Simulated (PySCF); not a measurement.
Field gradients from PBE0/pcSseg-1 densities (PySCF, non-relativistic) at GFN2-xTB geometries, isolated species, one conformer each; χzz is the principal value of largest magnitude, with Q(14N) = 0.02044 b, Q(17O) = −0.0256 b, Q(33S) = −0.0678 b. Where η is near 1, a small change in the tensor can flip the sign of χzz. GFN2-xTB bond lengths can be off by several hundredths of an ångström, more for odd bonds, and the gradients follow them. A larger basis could move these couplings by a tenth or more.

Question: Rank these 14N sites by the size of the quadrupole coupling, smallest first.
A. The silicon-bound nitrogen of `CC[Si@H](NC)c1ccco1`
B. The imine nitrogen of `C=N[C@@H]1CC=C(CC)C1`
C. The nitrile nitrogen of `N#C[C@@H]1C=C(F)OCC1`
D. The C=N nitrogen of `C=C(CC)[C@@H]1N=C1CC`
E. The pyridine-type nitrogen of `Fc1oncc1C1CC1`
F. The nitrogen bound to a thiocarbonyl carbon of `CN(C)C(=S)CO`

Answer: D (3.251 MHz), F (4.286 MHz), C (4.655 MHz), A (5.021 MHz), B (5.465 MHz), E (6.046 MHz).

Q: These 17O couplings (χzz in MHz, η) are listed in rising order: (-10.97, 0.78); (-9.733, 0.32); (-8.578, 0.08); (-7.740, 0.38); (-6.581, 0.11); (9.174, 0.08). Assign them to: O8 (sulfonyl oxygen) in `[CH2:1]=[CH:2][C@@H:3]([SiH3:4])[CH2:5][S:6](=[O:7])(=[O:8])[Cl:9]`; the cyclic ether oxygen of `N#C[C@@H]1C=C(F)OCC1`; the silyl ether oxygen of `CC(C)O[Si@H]1C[C@@H](C#N)C1`; the siloxane oxygen of `C#C[SiH2]O[Si]1(Cl)CCCC1`; the amide oxygen of `O=C1CCCN1C1C[SiH2]C1`; the furan-type oxygen of `CC(C)N[SiH2]c1ccco1`.

A: -10.97 MHz, η 0.78: the cyclic ether oxygen of `N#C[C@@H]1C=C(F)OCC1`; -9.733 MHz, η 0.32: the silyl ether oxygen of `CC(C)O[Si@H]1C[C@@H](C#N)C1`; -8.578 MHz, η 0.08: the furan-type oxygen of `CC(C)N[SiH2]c1ccco1`; -7.740 MHz, η 0.38: O8 (sulfonyl oxygen) in `[CH2:1]=[CH:2][C@@H:3]([SiH3:4])[CH2:5][S:6](=[O:7])(=[O:8])[Cl:9]`; -6.581 MHz, η 0.11: the siloxane oxygen of `C#C[SiH2]O[Si]1(Cl)CCCC1`; 9.174 MHz, η 0.08: the amide oxygen of `O=C1CCCN1C1C[SiH2]C1`.

Q: These 33S couplings (χzz in MHz, η) are listed in rising order: (-15.29, 0.11); (32.64, 0.83); (39.56, 0.50). Assign them to: the thiocarbonyl sulfur of `CN(C)C(=S)CO`; the sulfonyl sulfur of `C=C[C@@H]([SiH3])CS(=O)(=O)Cl`; the thiocarbonyl sulfur of `CN(C)C(=S)C(F)F`.

A: -15.29 MHz, η 0.11: the sulfonyl sulfur of `C=C[C@@H]([SiH3])CS(=O)(=O)Cl`; 32.64 MHz, η 0.83: the thiocarbonyl sulfur of `CN(C)C(=S)CO`; 39.56 MHz, η 0.50: the thiocarbonyl sulfur of `CN(C)C(=S)C(F)F`.

All sites together:

| nucleus | site | Vzz (au) | η | χzz (MHz) |
| --- | --- | --- | --- | --- |
| 14N | the nitrile nitrogen of N#C[C@@H]1C=C(F)OCC1 | -0.969 | 0.08 | -4.655 |
| 14N | the nitrogen bound to a thiocarbonyl carbon of CN(C)C(=S)CO | -0.892 | 0.08 | -4.286 |
| 14N | the silicon-bound nitrogen of CC[Si@H](NC)c1ccco1 | -1.045 | 0.36 | -5.021 |
| 14N | the imine nitrogen of C=N[C@@H]1CC=C(CC)C1 | -1.138 | 0.51 | -5.465 |
| 14N | the C=N nitrogen of C=C(CC)[C@@H]1N=C1CC | -0.677 | 0.28 | -3.251 |
| 14N | the pyridine-type nitrogen of Fc1oncc1C1CC1 | 1.259 | 0.91 | 6.046 |
| 17O | O8 (sulfonyl oxygen) in [CH2:1]=[CH:2][C@@H:3]([SiH3:4])[CH2:5][S:6](=[O:7])(=[O:8])[Cl:9] | 1.287 | 0.38 | -7.740 |
| 17O | the cyclic ether oxygen of N#C[C@@H]1C=C(F)OCC1 | 1.823 | 0.78 | -10.97 |
| 17O | the silyl ether oxygen of CC(C)O[Si@H]1C[C@@H](C#N)C1 | 1.618 | 0.32 | -9.733 |
| 17O | the siloxane oxygen of C#C[SiH2]O[Si]1(Cl)CCCC1 | 1.094 | 0.11 | -6.581 |
| 17O | the amide oxygen of O=C1CCCN1C1C[SiH2]C1 | -1.525 | 0.08 | 9.174 |
| 17O | the furan-type oxygen of CC(C)N[SiH2]c1ccco1 | 1.426 | 0.08 | -8.578 |
| 33S | the thiocarbonyl sulfur of CN(C)C(=S)CO | -2.049 | 0.83 | 32.64 |
| 33S | the sulfonyl sulfur of C=C[C@@H]([SiH3])CS(=O)(=O)Cl | 0.960 | 0.11 | -15.29 |
| 33S | the thiocarbonyl sulfur of CN(C)C(=S)C(F)F | -2.483 | 0.50 | 39.56 |

Run times: 12 timed runs behind this (PBE0/pcSseg-1 NMR shielding; inputs of 15 to 23 atoms) took 32 s to 1.9 min of wall time each (median 65 s), on one thread of various Arm Neoverse and Intel Xeon processors (where recorded). Some hosts were shared, so the times are rough.
